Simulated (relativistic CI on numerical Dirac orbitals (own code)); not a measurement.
## What each ingredient does to the levels of At LXIII

Base calculation: Dirac-Coulomb-Breit CI, KLI orbitals optimised for each configuration, model QED (radiative potential, 1s self-energy scaled to tabulated hydrogen-like ionisation energies), unscaled Slater integrals.

CI space (outside the closed core [Ne]): 3s2 3p6 3d5, 3s2 3p5 3d6, 3s2 3p4 3d7, 3s 3p6 3d6, 3p6 3d7, 3s 3p5 3d7, 3s2 3p6 3d4 4s, 3s2 3p6 3d4 4p, 3s2 3p4 3d6 4s, 3s2 3p6 3d4 4d, 3s2 3p4 3d6 4p, 3s2 3p5 3d5 4s, 3s2 3p6 3d4 4f, 3s 3p5 3d6 4s, 3s2 3p5 3d5 4p, 3s 3p5 3d6 4p, 3s2 3p6 3d3 4s2, 3s 3p6 3d5 4s, 3s2 3p6 3d3 4s 4p, 3p6 3d6 4p. Levels of other configurations are missing.

The lowest level and the first level of each name with at least 55 % of one term (blank where a level has no safe partner in the second run):

```tsv
Level	Base (eV)	Shift (eV)
3s2 3p6 3d5 2D_5/2	0.000	0.000
3s2 3p6 3d5 2D_3/2	177.290	+0.733
3s2 3p6 3d5 4G_9/2	269.733	-1.828
3s2 3p6 3d5 2I_13/2	272.889	-2.724
3s2 3p6 3d5 4D_1/2	276.810	-0.862
3s2 3p6 3d5 2G_7/2	288.051	-1.076
3s2 3p6 3d5 4F_5/2	291.068	-0.439
3s2 3p6 3d5 2P_3/2	328.674	+0.497
3s2 3p5 3d6 4H°_13/2	640.119	-3.377
3s2 3p5 3d6 4I°_15/2	649.721	-3.633
```

At this charge energies of transitions that change n are usually good to better than 1 %, and those within a shell (Δn = 0) to a few per cent.

(1) One thing was changed in a second run, which moved the levels as shown. Which?
A. configuration mixing switched off
B. only the first 3 configurations
C. Breit term removed
D. QED terms removed

Results:

(1) A. Configuration mixing switched off. Without mixing, levels that were pushed by configurations of the same parity and J return to their single-configuration places.

LS names give the leading component of a level, which can be under half, so a name can repeat, a term be missing and a line seem to break the LS rules.

Of two timed runs behind this, the shorter took 21 s of wall time and the longer 22 s, on one thread (processor not recorded).
